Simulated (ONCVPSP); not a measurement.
PBE ONCV dataset for nobelium, scalar-relativistic all-electron reference.

ONCVPSP 4.0.1 input, shortened (lines: element, Z, core and valence counts, functional; n l f; lmax; l rc ep ncon nbas qcut; lloc lpopt rc5 dvloc0; l nproj debl; icmod fcfact rcfact), PBE, scalar-relativistic:

```
  No 102.00   12    6        4      upf
    1    0    2.00
    2    0    2.00
    2    1    6.00
    3    0    2.00
    3    1    6.00
    3    2   10.00
    4    0    2.00
    4    1    6.00
    4    2   10.00
    4    3   14.00
    5    0    2.00
    5    1    6.00
    5    2   10.00
    5    3   14.00
    6    0    2.00
    6    1    6.00
    7    0    1.75
    7    1    0.25
    3
    0    2.15    0.00    5    9    5.50
    1    2.40    0.00    4    8    5.60
    2    1.15    0.00    4    9   18.00
    3    1.45    0.00    4    8   13.50
    4    2    1.15    6.00
    0    2    3.10
    1    2    0.90
    2    2    1.70
    3    2    2.40
    1    0.50    0.00
```

In the d channel the program set the typed energies aside and used -5.404, 0.250 Ha.

* Cutoffs needed: 68 Ha and 77 Ha (the cutoffs (Ha) at which the residual kinetic energy of the hardest occupied pseudo-wave falls to 1 and 0.1 mHa per electron)
* Ghost test: no bound ghost flagged; no localised positive-energy state flagged
* Configuration tests: 1 of 4 tests not solved or not reliable
* rms error of d²Exc/dni dnj: 3.01 mHa without and 1.40 mHa with the model core

Time and hardware: the ONCVPSP run behind this took 8.1 s on one thread (processor not recorded).
